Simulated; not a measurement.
Hf4+, 68 electrons, occupied as [Xe] 4f14. Calculated with a radial shooting solver on a logarithmic mesh with Libxc functionals: scalar-relativistic Kohn-Sham, exchange-only B88, spin-polarised, spherical densities, finite nucleus; Fermi nuclear charge, rms radius 5.347 fm.

Normalised radial functions P(r) = r R(r), r in bohr:

```
   r/bohr * 5s, o 4f (the largest magnitude, 1.24, reaches the edge; | marks zero, & curves that meet)
 0.000805                             o*
 0.001074                             o*
 0.001432                             o *
  0.00191                             o *
 0.002548                             o  *
 0.003398                             o  *
 0.004532                             o  *
 0.006044                             o   *
 0.008062                             o   *
  0.01075                             o   *
  0.01434                             o  *
  0.01913                             o*
  0.02551                            *o
  0.03403                         *   o
  0.04538                       *     o
  0.06053                       *     |o
  0.08009                           * | o
   0.1068                             |   &
   0.1425                             |      o *
     0.19                             |      *     o
   0.2534                          *  |                  o
    0.338                 *           |                        o
   0.4508                   *         |                          o
   0.6013                             |    *                   o
    0.802                             |                   &
     1.07                             |            o          *
    1.427                             |       o        *
    1.903                             |   o   *
    2.538                             |o*
    3.385                             &
    4.515                             &
    6.022                             &
```

5s: eigenvalue -106.46 eV, 4 radial nodes at r = 0.0227, 0.0904, 0.235, 0.554 bohr, <r> = 1.13 bohr, 90 % of the charge inside 1.62 bohr. 4f: eigenvalue -56.435 eV, 0 radial nodes, <r> = 0.670 bohr, 90 % of the charge inside 1.13 bohr.

Cost: the run behind this took 0.27 s of wall time on one thread (processor not recorded).
